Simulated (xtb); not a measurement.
C$_{4}$H$_{5}$Si, charge +1, singlet, from a rough starting geometry (a state made from the parent by changing its charge); GFN2-xTB in xtb 6.7.1.

Here is a job for xtb.
```
$ xtb mol.xyz --gfn 2 --chrg 1 --opt vtight --json

# file mol.xyz
10

C     -0.28130570    -1.15970216    -0.02095354
C      0.94567533    -0.88986110    -0.20468079
Si     1.20372221     0.90724875    -0.10214596
C     -0.58538087     1.17667911     0.20250136
C     -1.22296534     0.05482526     0.24266526
H     -0.84520121    -2.15657600    -0.00130864
H      1.64165439    -1.70261407    -0.38726863
H      2.39815996     1.77125968    -0.19909943
H     -1.11970717     2.10834509     0.40467706
H     -2.25423072    -0.12526244     0.39525078
```

The log (banner, timings and long lists left out):

```
   ID    Z sym.   atoms
    1    6 C      1, 2, 4, 5
    2   14 Si     3
    3    1 H      6-10

           -------------------------------------------------
          |                Calculation Setup                |
           -------------------------------------------------

           -------------------------------------------------
          |                 G F N 2 - x T B                 |
           -------------------------------------------------

          ...................................................
          :                      SETUP                      :
          :.................................................:
          :  # basis functions                  31          :
          :  # atomic orbitals                  30          :
          :  # shells                           16          :
          :  # electrons                        24          :
          :  max. iterations                   250          :
          :  Hamiltonian                  GFN2-xTB          :
          :  restarted?                      false          :
          :  GBSA solvation                  false          :
          :  PC potential                    false          :
          :  electronic temp.          300.0000000     K    :
          :  accuracy                    1.0000000          :
          :  -> integral cutoff          0.2500000E+02      :
          :  -> integral neglect         0.1000000E-07      :
          :  -> SCF convergence          0.1000000E-05 Eh   :
          :  -> wf. convergence          0.1000000E-03 e    :
          :  Broyden damping             0.4000000          :
          :  net charge                          1          :
          :  unpaired electrons                  0          :
          ...................................................

 iter      E             dE          RMSdq      gap      omega  full diag
   1    -12.4429215 -0.124429E+02  0.846E+00    3.29       0.0  T
   2    -12.5387610 -0.958394E-01  0.830E+00    1.90       1.0  T
   3    -12.5603504 -0.215894E-01  0.576E+00    2.33       1.0  T
   4    -12.5014074  0.589430E-01  0.278E+00    1.69       1.0  T
   5    -12.5620614 -0.606540E-01  0.853E-01    2.19       1.0  T
   6    -12.5623956 -0.334179E-03  0.240E-01    2.39       1.0  T
   7    -12.5626444 -0.248795E-03  0.192E-01    2.34       1.0  T
   8    -12.5626290  0.154052E-04  0.933E-02    2.34       1.0  T
   9    -12.5626392 -0.102496E-04  0.560E-02    2.36       1.0  T
  10    -12.5626558 -0.165558E-04  0.118E-02    2.34       2.7  T
  11    -12.5626557  0.103543E-06  0.703E-03    2.34       4.5  T
  12    -12.5626561 -0.414225E-06  0.143E-03    2.34      22.0  T
  13    -12.5626561  0.666495E-08  0.146E-03    2.34      21.7  T
  14    -12.5626561 -0.978723E-08  0.540E-04    2.34      58.6  T
  15    -12.5626561 -0.130521E-08  0.154E-04    2.34     205.7  T

   *** convergence criteria satisfied after 15 iterations ***

         :::::::::::::::::::::::::::::::::::::::::::::::::::::
         ::                     SUMMARY                     ::
         :::::::::::::::::::::::::::::::::::::::::::::::::::::
         :: total energy             -12.301824114012 Eh    ::
         :: gradient norm              0.207495381021 Eh/a0 ::
         :: HOMO-LUMO gap              2.339274254287 eV    ::
         ::.................................................::
         :: SCC energy               -12.562652527710 Eh    ::
         :: -> isotropic ES            0.114355606855 Eh    ::
         :: -> anisotropic ES         -0.017519522110 Eh    ::
         :: -> anisotropic XC          0.003934225217 Eh    ::
         :: -> dispersion             -0.005944027656 Eh    ::
         :: repulsion energy           0.260828413698 Eh    ::
         :: add. restraining           0.000000000000 Eh    ::
         :: total charge               1.000000000000 e     ::
         :::::::::::::::::::::::::::::::::::::::::::::::::::::

[...]
 * total energy  :   -12.3018241 Eh     change       -0.1245155E-09 Eh
 * total energy  :   -12.3194025 Eh     change       -0.1757842E-01 Eh
 * total energy  :   -12.3219842 Eh     change       -0.2581660E-02 Eh
 * total energy  :   -12.3223420 Eh     change       -0.3577645E-03 Eh
 * total energy  :   -12.3223882 Eh     change       -0.4625724E-04 Eh
 * total energy  :   -12.3224138 Eh     change       -0.2559483E-04 Eh
 * total energy  :   -12.3224150 Eh     change       -0.1159271E-05 Eh
 * total energy  :   -12.3224160 Eh     change       -0.1046980E-05 Eh
 * total energy  :   -12.3224161 Eh     change       -0.1066745E-06 Eh
 * total energy  :   -12.3224162 Eh     change       -0.9757276E-07 Eh
   *** GEOMETRY OPTIMIZATION CONVERGED AFTER 10 ITERATIONS ***
         :: total energy             -12.322416217049 Eh    ::
[...]
        14                         -0.4253958             -11.5756
        15                         -0.4217125             -11.4754
        16                         -0.3821591             -10.3991
        17                         -0.3758340             -10.2270
        18                         -0.3202359              -8.7141
        19                         -0.2538472              -6.9075
        20                         -0.2353358              -6.4038
        21                         -0.0739267              -2.0116
        22                         -0.0227144              -0.6181
        23                          0.0043629               0.1187
       ...                                ...                  ...
        30                          0.6178718              16.8131
      -------------------------------------------------------------
                  HL-Gap            0.0691029 Eh            1.8804 eV
             Fermi-level           -0.5520878 Eh          -15.0231 eV

     #   Z          covCN         q      C6AA      α(0)
     1   6 C        3.027     0.005    27.882     8.661
     2   6 C        2.799    -0.102    30.550     9.055
     3  14 Si       2.929     0.622   166.406    28.242
     4   6 C        2.799    -0.102    30.550     9.055
     5   6 C        3.027     0.005    27.882     8.661
     6   1 H        0.926     0.116     1.645     2.006
     7   1 H        0.926     0.122     1.593     1.974
     8   1 H        0.922     0.094     1.838     2.120
     9   1 H        0.926     0.122     1.593     1.974
    10   1 H        0.926     0.116     1.645     2.006

 Mol. C6AA /au·bohr⁶  :       1648.523465
 Mol. C8AA /au·bohr⁸  :      60172.327404
 Mol. α(0) /au        :         73.753695

Wiberg/Mayer (AO) data.
largest (>0.10) Wiberg bond orders for each atom

 ---------------------------------------------------------------------------
     #   Z sym  total        # sym  WBO       # sym  WBO       # sym  WBO
 ---------------------------------------------------------------------------
     1   6 C    3.968 --     2 C    1.823     5 C    1.069     6 H    0.955
                             3 Si   0.102
     2   6 C    3.981 --     1 C    1.823     3 Si   0.998     7 H    0.950
                             4 C    0.141
     3  14 Si   3.150 --     2 C    0.998     4 C    0.998     8 H    0.878
                             1 C    0.102     5 C    0.102
     4   6 C    3.981 --     5 C    1.823     3 Si   0.998     9 H    0.950
                             2 C    0.141
     5   6 C    3.968 --     4 C    1.823     1 C    1.069    10 H    0.955
                             3 Si   0.102
     6   1 H    0.987 --     1 C    0.955
     7   1 H    0.985 --     2 C    0.950
     8   1 H    0.991 --     3 Si   0.878
     9   1 H    0.985 --     4 C    0.950
    10   1 H    0.987 --     5 C    0.955
 ---------------------------------------------------------------------------

Topologies differ in total number of bonds
Writing topology from bond orders to xtbtopo.mol

molecular dipole:
                 x           y           z       tot (Debye)
 q only:        1.245       0.938      -0.067
   full:        1.475       1.110      -0.091       4.698
molecular quadrupole (traceless):
                xx          xy          yy          xz          yz          zz
 q only:        5.257       4.617       2.738      -1.736       0.254      -7.995
  q+dip:        8.046       7.062       4.176      -2.695       0.359     -12.222
   full:        5.566       6.295       1.974      -1.539      -0.116      -7.540

optimized geometry written to: xtbopt.xyz

           -------------------------------------------------
          | TOTAL ENERGY              -12.322416217049 Eh   |
          | GRADIENT NORM               0.000079551572 Eh/α |
          | HOMO-LUMO GAP               1.880384484926 eV   |
           -------------------------------------------------
```
